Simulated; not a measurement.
Reactions of CH₃Cl₃OZr, SMILES `C[O][Zr]([Cl])([Cl])[Cl]`.

Calculated with an electronic-structure code (gas phase, PBE0-D4/def2-TZVP geometries, no zero-point term in ΔE). CBS: MP2 limit from def2 TZ/QZ plus the TZ coupled-cluster correction, frozen cores. This one scheme is used for every species. DFT in def2-TZVPP. Triplets are unrestricted, without spin–orbit coupling. def2 core potentials past Kr. For Ga, Zr outer-core shells are correlated without core-valence functions, which leaves a few kJ/mol of doubt a bond. Scalar relativity is left out up to krypton. One conformer a species, not always the lowest.

```json
{"reaction": "`C[O][Zr]([Cl])([Cl])[Cl]` + `CC(C)N` → `CC(C)[NH][Zr]([Cl])([Cl])[Cl]` + CH₃OH", "CCSD(T)/CBS(def2) (eV)": "0.71"}
{"reaction": "`C[O][Zr]([Cl])([Cl])[Cl]` + H–F → `[F][Zr]([Cl])([Cl])[Cl]` + CH₃OH", "CCSD(T)/CBS(def2) (eV)": "-0.10"}
{"reaction": "`C[O][Zr]([Cl])([Cl])[Cl]` + acetylene → `C#[C][Zr]([Cl])([Cl])[O]C` + HCl", "CCSD(T)/CBS(def2) (eV)": "1.39"}
{"reaction": "`C[O][Zr]([Cl])([Cl])[Cl]` + CH₃NH₂ → `C[NH][Zr]([Cl])([Cl])[O]C` + HCl", "CCSD(T)/CBS(def2) (eV)": "0.91"}
{"reaction": "`C[O][Zr]([Cl])([Cl])[Cl]` + `[NH2][Ga]([F])[F]` → `C[NH][Ga]([F])[F]` + `[OH][Zr]([Cl])([Cl])[Cl]`", "CCSD(T)/CBS(def2) (eV)": "?"}
{"reaction": "`C[O][Zr]([Cl])([Cl])[Cl]` + CH₄ → `C[O][Zr]([CH3])([Cl])[Cl]` + HCl", "CCSD(T)/CBS(def2) (eV)": "?"}
{"reaction": "`C[O][Zr]([Cl])([Cl])[Cl]` + H₂O → `[OH][Zr]([Cl])([Cl])[Cl]` + CH₃OH", "CCSD(T)/CBS(def2) (eV)": "0.23"}
{"reaction": "`C[O][Zr]([Cl])([Cl])[Cl]` + NH₃ → `[NH2][Zr]([Cl])([Cl])[Cl]` + CH₃OH", "CCSD(T)/CBS(def2) (eV)": "?"}
{"reaction": "`C[O][Zr]([Cl])([Cl])[Cl]` + `CC(C)N` → `[NH2][Zr]([Cl])([Cl])[Cl]` + `COC(C)C`", "CCSD(T)/CBS(def2) (eV)": "0.83"}
{"reaction": "`C[O][Zr]([Cl])([Cl])[Cl]` → `[CH2]` (triplet) + `[OH][Zr]([Cl])([Cl])[Cl]`", "CCSD(T)/CBS(def2) (eV)": "4.11"}
```

Fill in the missing values. (An estimate is asked.)

The calculation gave: `C[O][Zr]([Cl])([Cl])[Cl]` + `[NH2][Ga]([F])[F]` → `C[NH][Ga]([F])[F]` + `[OH][Zr]([Cl])([Cl])[Cl]`: +0.03 eV; `C[O][Zr]([Cl])([Cl])[Cl]` + CH₄ → `C[O][Zr]([CH3])([Cl])[Cl]` + HCl: +2.15 eV; `C[O][Zr]([Cl])([Cl])[Cl]` + NH₃ → `[NH2][Zr]([Cl])([Cl])[Cl]` + CH₃OH: +0.91 eV.

Largest T1 diagnostic: 0.016, for `C#[C][Zr]([Cl])([Cl])[O]C`.

Wall times of runs on species here (2 to 16 atoms): PBE0-D4/def2-TZVPP single point (21 runs), 0.15 to 17 s each on 2 to 4 threads, plus one NVIDIA H100 GPU for 2 of the runs; CCSD(T)/def2-TZVPP single point (21 runs), 0.25 s to 14 min each on 2 to 4 threads, plus one NVIDIA H100 GPU for 4 of the runs; PBE0-D4/def2-TZVP relaxation (21 runs), 0.65 s to 3.1 min each on 2 to 4 threads, plus one NVIDIA H100 GPU for 4 of the runs; PBE0-D4/def2-TZVP vibrational analysis (21 runs), 0.8 s to 5.7 min each on 2 to 4 threads, plus one NVIDIA H100 GPU for 4 of the runs. They ran on various AMD EPYC, Arm Neoverse and Intel Xeon processors (where recorded). Some hosts and some GPUs were shared, so the times are rough. The program was a development build.
